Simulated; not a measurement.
Excited configurations of Cm14+: one electron is placed in a higher orbital outside [Hg] 5f1. The ground configuration is [Hg] 5f1 6p1. Method: non-relativistic Kohn-Sham, TPSS, spin-polarised, spherical densities, point nucleus; open shells are filled with parallel spins first (spin-orbit coupling, left out, can overturn this in heavy ions); meta-GGA in the generalised Kohn-Sham scheme; relativity is left out, which matters for an element this heavy; computed with a radial shooting solver on a logarithmic mesh with Libxc functionals. Excitation = E - E(ground); binding = E(ion) - E, where the ion is the core of charge +15; n* = 15/sqrt(2 binding) in atomic units, and the quantum defect is n - n*.

6d: excitation (eV) 38.109; binding (eV) 187.20; quantum defect 1.956; <r> (bohr) 1.516
6f: excitation (eV) 83.333; binding (eV) 141.98; quantum defect 1.357; <r> (bohr) 1.806
7s: excitation (eV) 78.345; binding (eV) 146.97; quantum defect 2.436; <r> (bohr) 2.135
7p: excitation (eV) 88.768; binding (eV) 136.55; quantum defect 2.265; <r> (bohr) 2.241
7d: excitation (eV) 107.02; binding (eV) 118.29; quantum defect 1.913; <r> (bohr) 2.467
7f: excitation (eV) 129.66; binding (eV) 95.658; quantum defect 1.343; <r> (bohr) 2.868

The Delta-SCF ionisation energy is 225.31 eV (NIST Atomic Spectra Database: 253 eV, theoretical). Self-interaction in the functional shifts the binding energies and quantum defects, so they are the method's values and not measured ones. Relativity is left out here, which matters for elements this heavy. Open shells are spherical and high-spin; term and fine-structure splittings are not resolved.

Time and hardware: 8 timed runs behind this took 0.17 to 0.2 s of wall time each (median 0.18 s), on one thread (processor not recorded).
